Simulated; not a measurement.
Reactions of `F[CH2][AlH][F]`.

Calculated with an electronic-structure code (gas phase, PBE0-D4/def2-TZVP geometries, no zero-point term in ΔE). CCSD(T)/CBS adds triple-zeta CCSD(T) − MP2 to the extrapolated MP2 energy (def2 sets, frozen cores). This one scheme is used for every species. Functionals use def2-TZVPP. Elements past krypton have def2 core potentials. For I, Sb, Se, Zr outer-core shells are correlated without core-valence functions, which leaves a few kJ/mol of doubt a bond. Scalar relativity is left out up to krypton. Each species was taken in one conformer, which may not be the lowest.

```tsv
reaction	CCSD(T)/CBS(def2) (kcal/mol)
`F[CH2][AlH][F]` + `[SbH3]` → `[F][AlH][SbH2]` + `CF`	?
`F[CH2][AlH][F]` + `CN[SiH3]` → `CN([SiH3])CF` + `[F][AlH2]`	-1.3
`F[CH2][AlH][F]` + `N[SiH3]` → `[F][AlH][NH][SiH3]` + `CF`	-33.0
`F[CH2][AlH][F]` + `FC1([SiH3])C[SiH2]1` → `F[CH2][AlH][SiH3]` + `FC1(F)C[SiH2]1`	58.6
`F[CH2][AlH][F]` + NH₃ → `NCF` + `[F][AlH2]`	?
`F[CH2][AlH][F]` + `[NH2][Zr]([OH])([Cl])[Cl]` → `[OH][AlH][CH2]F` + `[NH2][Zr]([F])([Cl])[Cl]`	?
`F[CH2][AlH][F]` + H₂Se → `[F][AlH][SeH]` + `CF`	-36.6
`F[CH2][AlH][F]` + `C[Si](F)(F)I` → `[CH3][AlH][CH2]F` + `F[Si](F)(F)I`	14.6
`F[CH2][AlH][F]` + H₂S → `[F][AlH][SH]` + `CF`	-34.7
```

Question: Fill in the missing values. (Best estimate.)

Answer: the program gave: `F[CH2][AlH][F]` + `[SbH3]` → `[F][AlH][SbH2]` + `CF`: -22.5 kcal/mol; `F[CH2][AlH][F]` + NH₃ → `NCF` + `[F][AlH2]`: +1.3 kcal/mol; `F[CH2][AlH][F]` + `[NH2][Zr]([OH])([Cl])[Cl]` → `[OH][AlH][CH2]F` + `[NH2][Zr]([F])([Cl])[Cl]`: +1.6 kcal/mol.

Largest T1 diagnostic: 0.016, for `[NH2][Zr]([F])([Cl])[Cl]`.

Wall times of runs on species here (3 to 13 atoms): PBE0-D4/def2-TZVPP single point (24 runs), 0.25 to 6.5 s each on 2 to 4 threads; PBE0-D4/def2-TZVP vibrational analysis (23 runs), 2.9 s to 3.2 min each on 2 to 4 threads, plus one NVIDIA H100 GPU for one of the runs. They ran on various AMD EPYC, Arm Neoverse and Intel Xeon processors (where recorded). Some hosts and some GPUs were shared, and the program was a development build.
